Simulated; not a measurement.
Consider the redistribution: `BCS[SiH](F)Cl` + `B1CO[SiH2]1` → `BCS[SiH2]F` + `Cl[SiH]1BCO1`.

Computed with an electronic-structure code on PBE0-D4/def2-TZVP structures; ΔE is electronic, products minus reactants. CCSD(T)/CBS adds triple-zeta CCSD(T) − MP2 to the extrapolated MP2 energy (def2 sets, frozen cores). Functionals use def2-TZVPP. B3LYP here is the variant with VWN-RPA as its local correlation; programs differ in this. One conformer a species, not always the lowest. Close contacts that the SMILES don't draw, and that count in the energies: S···B 2.11 Å in `BCS[SiH](F)Cl`.

| level | ΔE (eV) |
| --- | --- |
| B3LYP-D4 | 0.13 |
| HF/def2-QZVPP | -0.30 |

Question: What does CCSD(T)/CBS give? (An estimate is asked.)

Answer: the program gave: +0.19 eV. The listed levels differ from it by -0.06, -0.49 eV.

Largest T1 diagnostic among the species: 0.013.

In def2-TZVPP, CCSD(T) changes the Hartree–Fock value by +0.49 eV (the triples alone add +0.09 eV) and MP2 changes it by +0.56 eV. From PBE to PBE0 (25 % exact exchange), in def2-TZVPP and without D4, ΔE moves by −0.05 eV. The D4 term adds +0.09 eV with B3LYP and +0.05 eV with PBE0; it sums over pairs of atoms, weighted by their polarisabilities, and B3LYP, whose exchange is more repulsive, gets the larger term.

CCSD(T)/CBS has its own doubt, a few kJ/mol and more with outer-core shells, so smaller differences from it don't rank the levels.

Wall times of runs on species here (9 to 11 atoms): PBE0-D4/def2-TZVPP single point (4 runs), 2.8 to 6 s each; MP2/def2-QZVPP single point (4 runs), 17 to 35 s each; PBE0-D4/def2-TZVP relaxation (4 runs), 26 to 64 s each; CCSD(T)/def2-TZVPP single point (4 runs), 62 s to 6.4 min each. They ran on 2 to 4 threads of Arm Neoverse V1. The hosts were shared, so the times are rough. The program was a development build.
